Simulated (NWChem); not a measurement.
```
                   SMILES   formula  geometry optimised at
-  ----------------------  --------  ---------------------
A       [F][Zr]([F])=[NH]    ZrNHF2          PBE0/def2-SVP
B      [O]([SiH3])[Cd][I]  CdSiH3OI    PBE-D3(BJ)/def2-SVP
C  [CH3][Sn]([F])([F])[F]   CH3F3Sn    PBE-D3(BJ)/def2-SVP
D            [I][AlH][Cl]    AlHICl          PBE0/def2-SVP
```

### Question
Rank by dipole moment, lowest first, as NWChem gives it at B3LYP/3-21G, non-relativistic. Flexible species stand in one conformer each, which need not be the lowest.

### Answer
B (0.37 D), D (1.63 D), A (2.79 D), C (4.02 D)
